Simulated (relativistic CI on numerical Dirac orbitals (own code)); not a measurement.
## What each ingredient does to the levels of Bk XXIV

Base calculation: Dirac-Coulomb-Breit CI, separate exchange-only KLI orbitals for each configuration, model QED (radiative potential, 1s self-energy scaled to tabulated hydrogen-like ionisation energies), unscaled Slater integrals.

Configuration list (outside the closed core [Kr] 4d10 4f14): 5s²5p⁶5d⁶, 5s²5p⁶5d⁵5f, 5s²5p⁵5d⁷, 5s²5p⁶5d⁵6s, 5s²5p⁶5d⁵5g, 5s5p⁶5d⁷, 5s²5p⁵5d⁶5f, 5s²5p⁶5d⁵6p, 5s²5p⁶5d⁴5f6s, 5s²5p⁶5d⁴6s6p, 5s²5p⁵5d⁶5g, 5s5p⁶5d⁶5f, 5s²5p⁶5d⁵7s, 5s²5p⁶5d⁵8s, 5s²5p⁶5d⁴6s², 5s²5p⁶5d³5f6s², 5s²5p⁶5d³5g6s², 5s²5p⁵5d⁴5f6s², 5p⁶5d⁸, 5p⁵5d⁹, 5p⁵5d⁸5f. Double excitations out of closed p, d and f shells are left out; levels of such configurations are missing from the list, as are those of other unlisted configurations, and high levels can miss mixing partners. These lack a partner that the ground configuration has and come out too high: 5s²5p⁵5d⁶5g.

Variants: (1) QED terms removed; (2) only the first configuration. Shifts of the energy above 5s²5p⁶5d⁶ ³F4, in cm⁻¹, for the lowest level and the first level of each name with at least 55 % of one term (blank where a level changes its place among those of its configuration and J or its character, or is not in the variant):

| Level | Base | Δ(1) | Δ(2) |
| --- | --- | --- | --- |
| 5s²5p⁶5d⁶ ³F4 | 0 | 0 | 0 |
| 5s²5p⁶5d⁶ ⁵D3 | 98876 | -250 | -34 |
| 5s²5p⁶5d⁶ ³G5 | 119915 | -240 | +2351 |
| 5s²5p⁶5d⁶ ³H6 | 120605 | -241 | +2980 |
| 5s²5p⁶5d⁶ ³P1 | 163947 | -253 | +669 |
| 5s²5p⁶5d⁶ ³F3 | 170525 | -242 | +863 |
| 5s²5p⁶5d⁶ ⁵D2 | 214080 | -484 | -1279 |
| 5s²5p⁶5d⁶ ⁵D0 | 221863 | -485 | -2821 |
| 5s²5p⁶5d⁶ ³H5 | 235469 | -491 | +1538 |
| 5s²5p⁶5d⁶ ¹I6 | 243535 | -490 | +2504 |
| 5s²5p⁶5d⁶ ¹D2 | 331619 | -482 | +683 |
| 5s²5p⁶5d⁶ ¹S0 | 367391 | -510 | -1296 |
| 5s²5p⁵5d⁷ ⁵G°6 | 1026323 | +1205 |  |
| 5s²5p⁵5d⁷ ³P°0 | 1045119 | +1198 |  |

At this charge energies of transitions that change n are usually good to better than 1 %, and those within a shell (Δn = 0) to a few per cent. Terms inside the open d or f shell come out 10 to 20 % too wide with unscaled integrals.

Ionisation energy from the two ground configurations alone: base 620.876 eV. The NIST ASD value (theoretical) is 621 eV.

LS names give the leading component of a level, which can be under half, so a name can repeat, a term be missing and a line seem to break the LS rules.

Run times: 3 timed runs behind this took 0.08 to 11 s of wall time each, on one thread of Intel Xeon 6975P-C (Granite Rapids). The hosts were shared, so the times are rough.
